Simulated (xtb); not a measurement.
Cl2F4Ga2, singlet, at a GFN2-xTB geometry (such geometries of metal compounds can be far from the true shape). Base run: GFN2-xTB in xtb.

Geometry (Å):
```xyz
8

Ga     1.4885    -0.0014    -0.0094
Ga    -1.4885     0.0014     0.0094
Cl     0.0016     1.6729     0.0092
F      2.4611    -0.0211     1.4323
F      2.4429     0.0165    -1.4633
Cl    -0.0016    -1.6729    -0.0092
F     -2.4429     0.0051     1.4634
F     -2.4612    -0.0005    -1.4324
```
Charge 0, spin multiplicity 1.
All else is at xtb's defaults.
Base energy -30.82379 Eh.

The base run was repeated with changes; each row names its change, and settings that it needs were set with it.

```csv
change,ΔE vs base (kJ/mol),HOMO-LUMO gap (eV),G_solv (kcal/mol),SCF cycles
base,0.00,6.07,-,12
etemp = 3000,0.00,6.07,-,12
alpb = hexane,(withheld),(withheld),(withheld),13
acc = 1000,0.05,6.06,-,6
acc = 0.0001,0.00,6.07,-,17
etemp = 1000,0.00,6.07,-,12
gbsa = acetonitrile,(withheld),(withheld),(withheld),13
```

Question: Some entries are withheld; supply them.

Answer: 
- alpb = hexane, ΔE vs base (kJ/mol): -24.39
- alpb = hexane, HOMO-LUMO gap (eV): 6.03
- alpb = hexane, G_solv (kcal/mol): -6.00
- gbsa = acetonitrile, ΔE vs base (kJ/mol): -32.4
- gbsa = acetonitrile, HOMO-LUMO gap (eV): 5.98
- gbsa = acetonitrile, G_solv (kcal/mol): -8.20

ALPB and GBSA are two models with their own fitted parameters for each solvent, which aren't always the measured dielectric constant.
